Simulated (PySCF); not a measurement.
Simulated N 1s region for `C=C[SiH]1N[SiH2]N[SiH2]N1`, binding energy against the vacuum level.

Every computed line was given a Gaussian of 0.6 eV full width at half maximum and an area set by the number of equivalent atoms; the highest printed point is 100. The calculation used delta-SCF UKS SCAN, pcX-2 on the ionised atom, pcseg-1 elsewhere, spin-free X2C in PySCF 2.14.0.

binding energy (eV), intensity and a bar:
```
    402.9          0 
    403.0          1 
    403.1          3 #
    403.2          8 ##
    403.3         17 #####
    403.4         32 ##########
    403.5         53 ################
    403.6         74 ######################
    403.7         92 ############################
    403.8        100 ##############################
    403.9         96 #############################
    404.0         83 #########################
    404.1         64 ###################
    404.2         44 #############
    404.3         27 ########
    404.4         14 ####
    404.5          7 ##
    404.6          3 #
    404.7          1 
    404.8          0 
    404.9          0
```

How many maxima does the curve show, and how many computed lines lie under it?

The curve has 1 maximum (at 403.8 eV). Under it lie 2 lines from 2 inequivalent nitrogen sites. At this width some lines have no maximum of their own.

Decompose the envelope and assign each component. Numbering: `[CH2:1]=[CH:2][SiH:3]1[NH:4][SiH2:5][NH:6][SiH2:7][NH:8]1`.

| position (eV) | relative area | line | atoms | environment |
| --- | --- | --- | --- | --- |
| 403.74 | 2 | N 1s | N4/N8 | nitrogen bridging silicon atoms |
| 404.01 | 1 | N 1s | N6 | nitrogen bridging silicon atoms |

The listed N 1s values span 0.27 eV, from N4/N8 (bonded to H and 2 Si) to N6 (bonded to H and 2 Si). Summing the Pauling electronegativity differences to the bonded atoms, each weighted by its formal bond order, gives -3.12 for the lowest site and -3.12 for the highest; the sum is the same at every site.

No satellites, vibrations or lifetime broadening are included. One atom of each set of topologically equivalent atoms was ionised and stands for the set; in this conformer not all members are related by symmetry, and their own values weren't computed. Geometry: PBE0-D3(BJ)/def2-SVP, one conformer, isolated molecule.

The PySCF run behind this (19 atoms in its input) took 1.7 min of wall time on one thread of Arm Neoverse V2, with a peak memory of 0.68 GiB. The host was shared with other jobs.
